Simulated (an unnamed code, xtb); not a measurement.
One start, two levels: Al(OEt)2, ligands placed rigidly round Al1: bent 150.

```xyz
17

Al    -0.0185    -0.9038    -0.8446
O      0.0297     0.5580    -1.6315
C      0.0038     1.7941    -2.2927
C     -1.3046     2.5258    -2.0294
H      0.8476     2.3956    -1.9379
H      0.1256     1.6174    -3.3670
H     -1.4062     2.7388    -0.9677
H     -1.3297     3.4610    -2.5851
H     -2.1424     1.9043    -2.3386
O      0.1990    -1.8019     0.5344
C      0.4431    -2.5008     1.7272
C      0.8693    -1.5538     2.8417
H     -0.4722    -3.0319     2.0151
H      1.2320    -3.2404     1.5439
H      0.0675    -0.8567     3.0686
H      1.1127    -2.1179     3.7369
H      1.7433    -0.9877     2.5266
```
Charge 0, spin multiplicity 2.

With GFN2-xTB (xtb 6.7.1) the first stationary point (very flat minimum (lowest mode 5i cm⁻¹; its symmetry is not resolved)) lies 0.34 kcal/mol below the start; the intended bonds are there, in a shape that is bent, 167°; point group C1.

Task: What does PBE0/def2-SVP, unrestricted (unnamed code) give from the same start?

Result: The same connectivity: the first stationary point (very flat minimum (lowest mode 16 cm⁻¹; its symmetry is not resolved)) lies 10.5 kcal/mol below the start; the intended bonds are there, in a shape that is bent, 117°; point group Cs.
Distances (Å): Al1–O2 1.701, Al1–O10 1.701, O2–C3 1.393, C3–C4 1.516, C3–H5 1.106, C3–H6 1.108, C4–H7 1.100, C4–H8 1.101, C4–H9 1.102, O10–C11 1.393, C11–C12 1.516, C11–H13 1.108, C11–H14 1.106, C12–H15 1.102 (the first ones only); angles (°): O2–Al1–O10 116.6, Al1–O2–C3 140.5, O2–C3–C4 111.5, O2–C3–H5 108.6, O2–C3–H6 111.5, C4–C3–H5 109.4, C4–C3–H6 109.5, H5–C3–H6 106.2, C3–C4–H7 110.4, C3–C4–H8 111.0, C3–C4–H9 110.7, H7–C4–H8 108.4, H7–C4–H9 107.9, H8–C4–H9 108.2 (the first ones only). GFN2-xTB: This xTB method has no spin polarisation; the multiplicity only sets the occupations.
PBE0: <S²> = 0.75. Bonds are judged by distance (1.2 times the sum of covalent radii, 1.32 for bridging hydrogen, 1.5 where pieces are held stiffly; atoms across a flat four-ring of two O, N, S or halogen bridges, and doubly bridged s-block atoms, are not joined).
